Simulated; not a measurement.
All-electron atom: the antimony ion Sb4+ in [Kr] 4d10 5s1. Method: non-relativistic Kohn-Sham, PBE, spin-polarised, spherical densities, point nucleus; open shells are filled with parallel spins first (spin-orbit coupling, left out, can overturn this in heavy ions); relativity is left out, which matters for an element this heavy; computed with a radial shooting solver on a logarithmic mesh with Libxc functionals.

Unscreened Slater integrals over Kohn-Sham orbitals (hartree). They are taken over the spin-up orbitals.

integral,value
"F0(5s,5s)",0.44614
"F0(5s,4d)",0.54164
"G2(5s,4d)",0.067937
"F0(5s,4p)",0.55317
"G1(5s,4p)",0.040535
"F0(5s,4s)",0.55655
"G0(5s,4s)",0.028385
"F0(4d,4d)",0.89709
"F2(4d,4d)",0.45372
"F4(4d,4d)",0.30016
"F0(4d,4p)",0.96122
"F2(4d,4p)",0.48860
"G1(4d,4p)",0.62212
"G3(4d,4p)",0.38474
"F0(4d,4s)",0.98164
"G2(4d,4s)",0.47530
"F0(4p,4p)",1.0410
"F2(4p,4p)",0.54722
"F0(4p,4s)",1.0669
"G1(4p,4s)",0.72955
"F0(4s,4s)",1.0950

Run time: the run behind this needed 0.3 s (wall time) on one thread (processor not recorded).
